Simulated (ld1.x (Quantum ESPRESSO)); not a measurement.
**Pseudopotential generation for technetium: RRKJ, PBEsol, scalar-relativistic.**

The input file (ld1.x (Quantum ESPRESSO) 7.5):

```
&input
   title='Tc', zed=43., rel=1, dft='PBESOL', iswitch=3,
   config='[Kr] 4d5 5s2 5p0',
   nld=3, rlderiv=2.45, eminld=-5.0, emaxld=5.0, deld=0.02
 /
 &inputp
   pseudotype=2, tm=.false., rho0=0.01, lloc=-1, rcloc=1.50,
   nlcc=.false.,
   file_pseudopw='Tc.UPF', file_wfcaegen='ae.wfc', file_wfcncgen='nc.wfc', file_beta='beta', file_chi='chi'
 /
3
5S  1  0   2.00   0.00  2.25  2.25  0.0
4P  2  1   6.00   0.00  1.45  1.45  0.0
4D  3  2   5.00   0.00  1.70  1.70  0.0
 &test
   configts(1)='4p6 4d5 5s2 5p0'
 /
```

Command:

```bash
ld1.x < Tc.in > Tc.out
```

The program printed (shortened: banner, matrices, multipoles, cross overlaps and the repeated all-electron block are left out):

```
[... start of the log left out ...]
     Exc  =    -251.859890 Ry,    -125.929945 Ha,   -3426.728378 eV

     normalization and overlap integrals

     s(1S/1S) =  1.000000  <r> =   0.0343  <r2> =    0.0016  r(max) =   0.0224
     s(2S/2S) =  1.000000  <r> =   0.1497  <r2> =    0.0264  r(max) =   0.1257
     s(2P/2P) =  1.000000  <r> =   0.1304  <r2> =    0.0208  r(max) =   0.1004
     s(3S/3S) =  1.000000  <r> =   0.4157  <r2> =    0.1979  r(max) =   0.3730
     s(3P/3P) =  1.000000  <r> =   0.4166  <r2> =    0.2019  r(max) =   0.3638
     s(4S/4S) =  1.000000  <r> =   1.0573  <r2> =    1.2672  r(max) =   0.9525
     s(4P/4P) =  1.000000  <r> =   1.1723  <r2> =    1.5762  r(max) =   1.0266
     s(3D/3D) =  1.000000  <r> =   0.3991  <r2> =    0.1912  r(max) =   0.3131
     s(4D/4D) =  1.000000  <r> =   1.7251  <r2> =    3.6689  r(max) =   1.2697
     s(5S/5S) =  1.000000  <r> =   3.2806  <r2> =   12.3560  r(max) =   2.7218
     s(5P/5P) =  1.000000  <r> =   4.7108  <r2> =   26.2668  r(max) =   3.6284

     ------------------------ End of All-electron run ------------------------

     --------------------- Generating NC pseudopotential ---------------------

      Generating local potential from pseudized AE potential:
      Matching radius rcloc =   1.5000

      Local pseudo, rcloc= 1.513 Estimated cut-off energy=    10.96 Ry
     Message from routine compute phi:
     negative determinant

      ld=   0.385144 f2ae -0.605177 faenor  0.184496
           0        1232        1231   100.86670415077373

 %%%%%%%%%%%%%%%%%%%%%%%%%%%%%%%%%%%%%%%%%%%%%%%%%%%%%%%%%%%%%%%%%%%%%%%%%%%%%%
     Error in routine compute_chi (1):
     n is too large
 %%%%%%%%%%%%%%%%%%%%%%%%%%%%%%%%%%%%%%%%%%%%%%%%%%%%%%%%%%%%%%%%%%%%%%%%%%%%%%

     stopping ...
```

The run stopped because the Bessel-function wave could not be built (negative determinant in compute_phi), and the routine for χ then failed on it.

The run took about 0.12 s on one core of a shared server CPU.
